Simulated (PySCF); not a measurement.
Isomers of C5H7FO2, one GFN2-xTB conformer each. Single-point energies are computed at PBE0/pcSseg-1 (PySCF, gas phase, no added dispersion term), electronic only.

Problem. Rank them by PBE0/pcSseg-1 energy, lowest first (kcal/mol).
A. `[O:1]=[C:2]1[CH2:3][CH2:4][CH2:5][C@@H:6]([F:7])[O:8]1` with O1–C2–C3–C4 -130°, C2–C3–C4–C5 -61°, C3–C4–C5–C6 22°, C4–C5–C6–F7 -90°
B. `[CH2:1]=[CH:2][O:3]/[C:4](=[CH:5]/[F:6])[O:7][CH3:8]` with C1–C2–O3–C4 180°, C2–O3–C4–C5 180°, O3–C4–O7–C8 180°
C. `[O:1]=[C:2]1[O:3][CH2:4][CH2:5][CH2:6][C@@H:7]1[F:8]` with O1–C2–O3–C4 172°, C2–O3–C4–C5 -49°, O3–C4–C5–C6 63°, C4–C5–C6–C7 -21°
D. `[O:1]=[C:2]1[CH2:3][C@H:4]([CH2:5][CH2:6][F:7])[O:8]1` with C3–C4–C5–C6 78°, C4–C5–C6–F7 -65°

Solution. A (0.0), C (10.5), D (17.7), B (70.5).

As drawn, the lowest has a C=O bond and a C(=O)–O unit, which the highest lacks; the highest has a C=C bond outside aromatic rings, which the lowest lacks. GFN2-xTB itself gives, in the same order: 0.0, 7.6, 18.4, 53.5. Both levels put the same isomer lowest; measured from each level's own lowest isomer, the values differ by up to 17.0 kcal/mol (C=CO/C(=C/F)OC: 53.5 against 70.5).

Problem. Which frontier levels, dipoles and rotational constants go with these structures?

Solution. 
```csv
SMILES,"HOMO (eV, PBE0/pcSseg-1)",LUMO (eV),dipole (D),"A, B, C (MHz)"
O=C1CCC[C@@H](F)O1,-8.01,0.00,4.45,"3118, 2043, 1564"
O=C1OCCC[C@@H]1F,-7.91,-0.33,4.60,"2732, 2210, 1691"
O=C1C[C@H](CCF)O1,-8.13,0.26,4.46,"5346, 1131, 998.8"
C=CO/C(=C/F)OC,-6.01,0.47,1.70,"4292, 1191, 938.0"
```

Problem. As an exercise, what shares would exp(−E/RT) give at 2000 K from these electronic energies alone (no entropy, no degeneracies)?

Solution. RT = 3.974 kcal/mol: O=C1CCC[C@@H](F)O1 92.4 %, O=C1OCCC[C@@H]1F 6.5 %, O=C1C[C@H](CCF)O1 1.1 %, C=CO/C(=C/F)OC under 0.1 %.

Run times: 4 timed runs behind this (PBE0/pcSseg-1 NMR shielding; inputs of 15 atoms) needed 20 to 49 s of wall time each, on one thread of Arm Neoverse N1 or Arm Neoverse V1 (where recorded). Some hosts were shared with other jobs.
